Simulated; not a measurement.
Reactions of `C[SiH2]C(C)O`.

Calculated with an electronic-structure code (gas phase, PBE0-D4/def2-TZVP geometries, no zero-point term in ΔE). CBS: MP2 limit from def2 TZ/QZ plus the TZ coupled-cluster correction, frozen cores. This one scheme is used for every species, atoms too. For atomizations the MP2-based limit and the directly extrapolated one differ by several kJ/mol either way, and by 10 to 25 for some Ge, Se and Sn compounds, so smaller differences from it don't rank the levels. DFT in def2-TZVPP. Open shells (•) are unrestricted, without spin–orbit coupling. Spin–orbit coupling would lower the free atoms: a little for C, O, Si. For Br, Se outer-core shells are correlated without core-valence functions, so the limit isn't a true one: a few kJ/mol of doubt a bond, and 10 to 20 or more in all where bonds break to atoms. Scalar relativity is left out up to krypton. Each species was taken in one conformer, which may not be the lowest.

```json
{"reaction": "`C[SiH2]C(C)O` + `CSSC` → `CCSSC` + `CC(O)[SiH3]`", "CCSD(T)/CBS(def2) (kJ/mol)": "35"}
{"reaction": "`C[SiH2]C(C)O` + HBr → `C[SiH2]Br` + ethanol", "CCSD(T)/CBS(def2) (kJ/mol)": "-122"}
{"reaction": "`C[SiH2]C(C)O` + `B[SeH]` → `B[Se][SiH2]C` + ethanol", "CCSD(T)/CBS(def2) (kJ/mol)": "-83"}
{"reaction": "`C[SiH2]C(C)O` + H₂ → `CC[SiH2]C` + H₂O", "CCSD(T)/CBS(def2) (kJ/mol)": "-119"}
{"reaction": "`C[SiH2]C(C)O` + H–F → `C[SiH2]C(C)F` + H₂O", "CCSD(T)/CBS(def2) (kJ/mol)": "?"}
{"reaction": "`C[SiH2]C(C)O` + `NCF` → `C[SiH2]NCF` + ethanol", "CCSD(T)/CBS(def2) (kJ/mol)": "-66"}
{"reaction": "`C[SiH2]C(C)O` + `OC1NCS1` → `CN1CSC1O` + `CC(O)[SiH3]`", "CCSD(T)/CBS(def2) (kJ/mol)": "?"}
{"reaction": "`C[SiH2]C(C)O` + H₂O → `CC(O)[SiH2]O` + CH₄", "CCSD(T)/CBS(def2) (kJ/mol)": "-97"}
{"reaction": "`C[SiH2]C(C)O` → 3 C• + 10 H• + O• + Si•", "CCSD(T)/CBS(def2) (kJ/mol)": "5527"}
{"reaction": "`C[SiH2]C(C)O` + `CC=N` → `C/C=N\\[SiH2]C` + ethanol", "CCSD(T)/CBS(def2) (kJ/mol)": "?"}
```

(1) Fill in the missing values. (An estimate is asked.)

Largest T1 diagnostic: 0.013, for `B[SeH]`.

## Answers

(1) Computed: `C[SiH2]C(C)O` + H–F → `C[SiH2]C(C)F` + H₂O: -5.5 kJ/mol; `C[SiH2]C(C)O` + `OC1NCS1` → `CN1CSC1O` + `CC(O)[SiH3]`: +33.2 kJ/mol; `C[SiH2]C(C)O` + `CC=N` → `C/C=N\[SiH2]C` + ethanol: -55.5 kJ/mol.

Wall-clock times of runs on species here (2 to 15 atoms): PBE0-D4/def2-TZVPP single point (22 runs), 0.05 to 9.5 s each on 2 to 4 threads, plus one NVIDIA H100 GPU for one of the runs; PBE0-D4/def2-TZVP relaxation (22 runs), 0.15 to 52 s each on 2 to 4 threads, plus one NVIDIA H100 GPU for one of the runs; CCSD(T)/def2-TZVPP single point (22 runs), 0.1 s to 18 min each on 2 to 4 threads, plus one NVIDIA H100 GPU for one of the runs; PBE0-D4/def2-TZVP vibrational analysis (19 runs), 0.15 s to 9.3 min each on 2 to 4 threads. They ran on various AMD EPYC, Arm Neoverse and Intel Xeon processors (where recorded). Some hosts and some GPUs were shared, so the times are rough. The program was a development build.
